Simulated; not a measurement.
Species: neutral germanium. Configuration: [Ar] 3d10 4p4 (not the ground configuration).

Method: scalar-relativistic Kohn-Sham, LDA (Slater exchange, Perdew-Wang correlation), spin-unpolarised, spherical densities, point nucleus; computed with a radial shooting solver on a logarithmic mesh with Libxc functionals.

Energy parts (eV):
| part | energy |
|---|---|
| total | -57015.967 |
| kinetic | 58026.231 |
| electron-nucleus | -137405.855 |
| Hartree | 24442.624 |
| exchange-correlation | -2078.966 |

Orbitals (lengths in bohr, moments of r in powers of bohr; r(max) is where P^2 peaks; r(90%) holds 90 % of the orbital's charge):
orbital  occ.  eigenvalue (eV)  r(90%)   r(max)
1s          2        -10944.60  0.0841  0.03077
2s          2        -1372.769   0.325   0.1763
2p          6        -1201.371   0.300   0.1412
3s          2        -171.1570   0.936   0.5430
3p          6        -118.7910   0.997   0.5431
3d         10         -32.8730    1.24   0.5015
4p          4          -5.3316    4.18    2.102

The highest occupied level is 4p at -5.332 eV. The density falls to 0.001 e/bohr^3 at r = 4.64 bohr.

Time and hardware: the calculation behind this took 0.11 s of wall time on one thread (processor not recorded).
